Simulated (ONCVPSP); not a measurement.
# Before and after: ONCV potential for Ra (Z = 88)

| Property | Result |
| --- | --- |
| Element | Ra |
| Generator | ONCVPSP 4.0.1 |
| Type | optimised norm-conserving Vanderbilt (ONCV) |
| Functional | PBE |
| Relativity | scalar-relativistic |
| Frozen core | [Xe] 4f14 5d10 |
| Valence charge | 10 |
| Reference configuration | 6s2 6p6 7s2 |
| Partial waves | 6s+7s: rc 2.80 bohr, ncon 4, nbas 7, qcut 4.2 1/bohr, 2 projectors; 6p: rc 2.65 bohr, ncon 4, nbas 6, qcut 5.6 1/bohr, 1 projector; d scattering state at 0.29 Ha: rc 2.25 bohr, ncon 5, nbas 8, qcut 3.7 1/bohr, local |
| Local potential | the d channel |
| Core correction | Teter function fitted to the true core (icmod 2), fcfact 0.2 |

In the d channel the program set the typed energies aside and used 0.050 Ha.

Change: p: rc 3.08.

Cutoffs: the cutoffs (Ha) at which the residual kinetic energy of the hardest occupied pseudo-wave falls to 1 and 0.1 mHa per electron; they do not see the model core or the augmentation charge, which bear on the density cutoff. Errors are all-electron minus pseudo energies relative to the spin-unpolarised reference configuration.

Predict the effect on cutoff, ghosts and configuration errors.

The potential gets softer (9.0 Ha and 11 Ha → 6.1 Ha and 8.3 Ha); of the 4 tests that both files solve, the error grows in 0 and shrinks in 1 by more than 15 % and 0.3 meV (median size 1.8 → 0.7 meV); neither file shows a bound ghost. A larger radius leaves more room for a smooth pseudo-wave, so fewer plane waves are needed.

```csv
quantity,base,changed
"cutoff, loose",9.0 Ha,6.1 Ha
"cutoff, tight",11 Ha,8.3 Ha
loose cutoff by channel,"s 6.1 Ha, p 9.0 Ha","s 6.1 Ha, p 6.0 Ha"
bound ghosts,none,none
GHOST(+) flags under 300 eV,s at 4.9 eV,s at 4.9 eV
"error for 6s2 6p6 7s1, meV [ΔE 5.45 eV]",-0.8,-0.6
"error for 6s2 6p6 7s0, meV [ΔE 15.59 eV]",-2.8,-0.7
"error for 6s2 6p6 7s1.5, meV [ΔE 2.17 eV]",-0.3,-0.3
"error for 6s2 6p6 7s0 7p2, meV [ΔE 4.81 eV]",+272,+305
s: phases at 2.85 bohr within 0.05 rad from the reference energy up to (Ha; the scan ends near 5),0.1,0.1
d: phases at 2.28 bohr within 0.05 rad from the reference energy up to (Ha; the scan ends near 5),1.7,1.7
"rms error of d²Exc/dni dnj with the model core, mHa",0.83,0.72
```

Base: The cutoffs count occupied waves only; projector 1 of the d channel, the hardest unoccupied one, needs 32 Ha at the loose tolerance. Changed file: The cutoffs count occupied waves only; projector 1 of the d channel, the hardest unoccupied one, needs 32 Ha at the loose tolerance.

Run times: of two timed runs behind this, the shorter took 5.3 s of wall time and the longer 5.7 s, on one thread (processor not recorded).
